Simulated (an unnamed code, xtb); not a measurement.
One start, two levels: C2H5Si (intended: SMILES [CH2][Si]C), every atom displaced at random, sigma 0.30 A.

```xyz
8

C     -0.2655     1.0380    -1.1599
Si     0.6422     0.6626     0.5702
C     -0.0955    -1.0206     0.8810
H      0.8134     2.0877    -1.7666
H     -0.9888     1.3667    -1.5300
H     -0.7311    -1.5662     1.1371
H      0.4462    -1.4593    -0.0911
H      0.1792    -1.1089     1.9593
```
Charge 0, spin multiplicity 2.

With GFN2-xTB (xtb) the first stationary point (minimum) lies 147.3 kcal/mol below the start; the intended bonds are there; point group C1.

**Question.** What does PBE-D3(BJ)/def2-TZVP, unrestricted in the unnamed code give from the same start?

**Answer.** The same connectivity: the first stationary point (minimum) lies 150.9 kcal/mol below the start; the intended bonds are there; point group Cs.
Bonds (Å): C1–Si2 1.719, C1–H4 1.090, C1–H5 1.095, Si2–C3 1.893, C3–H6 1.101, C3–H7 1.098, C3–H8 1.098; angles (°): Si2–C1–H4 123.4, Si2–C1–H5 120.5, H4–C1–H5 116.2, C1–Si2–C3 122.6, Si2–C3–H6 107.6, Si2–C3–H7 111.1, Si2–C3–H8 111.1, H6–C3–H7 109.3, H6–C3–H8 109.2, H7–C3–H8 108.4. GFN2-xTB: This xTB method has no spin polarisation; the multiplicity only sets the occupations.
PBE-D3(BJ): <S²> = 0.76. Bonds are judged by distance (1.2 times the sum of covalent radii, 1.32 for bridging hydrogen, 1.5 where pieces are held stiffly; atoms across a flat four-ring of two O, N, S or halogen bridges, and doubly bridged s-block atoms, are not joined).
